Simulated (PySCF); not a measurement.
Calculation: TPSSh-D3(BJ)/def2-TZVP // BP86-D3(BJ)/def2-SVP (PySCF). Isolated molecules, 0 K electronic values unless said otherwise. One relaxed conformer stands for a flexible species; it need not be the lowest. 

Reference species: [Ti(OCH3)4] (neutral, multiplicity 1).

```json
{
 "LUMO": "-1.35 eV",
 "coordination_number": "4",
 "mean_distance_from_the_central_atom_to_its_bonded_neighbours": "1.801 Å",
 "charge on the central atom (Mulliken)": "1.57 e"
}
```

Changed species: [Ti(SH)4] (4 of 4 OCH3 replaced by SH; the reference has 0 of 4 OCH3 replaced by SH).

Task: Predict the effect on the LUMO, coordination number, mean distance from the central atom to its bonded neighbours and charge on the central atom (Mulliken).

Result: the LUMO falls by 2.17 eV, to -3.52 eV; the coordination number is nearly the same; the mean distance from the central atom to its bonded neighbours increases by 0.476 Å, to 2.277 Å; the charge on the central atom (Mulliken) decreases by 0.88 e, to 0.69 e.
